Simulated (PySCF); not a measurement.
Compound: C₃H₆Se.
Bonds: C1–C2 (double), C2–Se3, Se3–C4. Hydrogens: H5, H6 on C1; H7 on C2; H8, H9, H10 on C4.

Level: B3LYP/def2-SVPD in PySCF, non-relativistic, on one gas-phase PBE0-D3(BJ)/def2-SVP geometry that isn't relaxed in the solvent. The solvent is an IEF-PCM continuum (Bondi radii, 1.10 Å for H, scaled by 1.2), and excitations are vertical TDDFT with non-equilibrium linear response and a frozen core. Specific hydrogen bonds and non-electrostatic terms are outside this model. Spin–orbit coupling is left out although an atom past zinc is present.

Gas-phase singlets (H = HOMO, L = LUMO):

| state | E (eV) | λ (nm) | f | leading configurations |
| --- | --- | --- | --- | --- |
| S1 | 4.436 | 279 | 0.003 | H→L+1 50%, H→L 47% |
| S2 | 5.018 | 247 | 0.177 | H→L 49%, H→L+1 46% |
| S3 | 5.357 | 231 | 0.011 | H→L+2 84%, H→L+3 14% |
| S4 | 5.492 | 226 | 0.008 | H→L+3 84%, H→L+2 14% |
| S5 | 6.252 | 198 | 0.009 | H→L+4 84%, H→L+6 8% |

**Question.** Give the list for tetrahydrofuran (ε = 7.426), n² = 1.97.

**Answer.** 
| state | E (eV) | λ (nm) | f | leading configurations | change by rank (eV) |
| --- | --- | --- | --- | --- | --- |
| S1 | 4.547 | 273 | 0.008 | H→L+1 71%, H→L 27% | +0.111 |
| S2 | 4.953 | 250 | 0.228 | H→L 69%, H→L+1 27% | -0.065 |
| S3 | 5.400 | 230 | 0.030 | H→L+2 94% | +0.043 |
| S4 | 5.616 | 221 | 0.002 | H→L+3 93% | +0.124 |
| S5 | 6.332 | 196 | 0.021 | H→L+4 89% | +0.080 |

**Question.** What are the lowest 5 singlets in dimethylsulfoxide (ε = 46.83)?

**Answer.** 
```csv
state,E (eV),λ (nm),f,leading configurations,change by rank (eV)
S1,4.574,271,0.009,"H→L+1 73%, H→L 25%",+0.138
S2,4.949,251,0.234,"H→L 71%, H→L+1 25%",-0.069
S3,5.401,230,0.033,H→L+2 95%,+0.044
S4,5.648,220,0.002,H→L+3 94%,+0.156
S5,6.346,195,0.024,H→L+4 92%,+0.094
```

**Question.** The ground-state energy changes by -0.138 eV from gas to dimethylsulfoxide. By how much does the total energy of gas-phase S1 change?

**Answer.** E(S1) = E(S0) + excitation energy, so it changes by -0.138 + 0.138 = 0.000 eV: it isn't lowered at all, while the ground state is. This is the vertical state, with the slow part of the continuum still set for S0.

**Question.** How do the frontier levels move from gas to dimethylsulfoxide?

**Answer.** 
| orbital | gas (eV) | solvent (eV) | change (eV) |
| --- | --- | --- | --- |
| LUMO+2 | 0.53 | 0.55 | +0.02 |
| LUMO+1 | -0.18 | -0.09 | +0.09 |
| LUMO | -0.32 | -0.30 | +0.02 |
| HOMO | -5.78 | -5.84 | -0.06 |
| HOMO-1 | -8.41 | -8.42 | -0.01 |
| HOMO-2 | -8.64 | -8.61 | +0.03 |
| HOMO-3 | -9.86 | -9.73 | +0.13 |

The HOMO–LUMO gap goes from 5.45 to 5.54 eV. Rows go by rank; for LUMO, LUMO+1 and LUMO+2 the atom shares or the degeneracy differ between the runs, so the row needn't follow one orbital.

Hardware: one thread, Intel Xeon at 2.50 GHz (x86_64), shared host with 64 logical CPUs at a one-minute load of 58. Cost: 29 s wall, 0.71 GiB resident at most. This is the whole response run at B3LYP/def2-SVPD in dimethylsulfoxide, SCF included.

Conformer computed: `[CH2:1]=[CH:2][Se:3][CH3:4]`: C1–C2–Se3–C4 -171°.
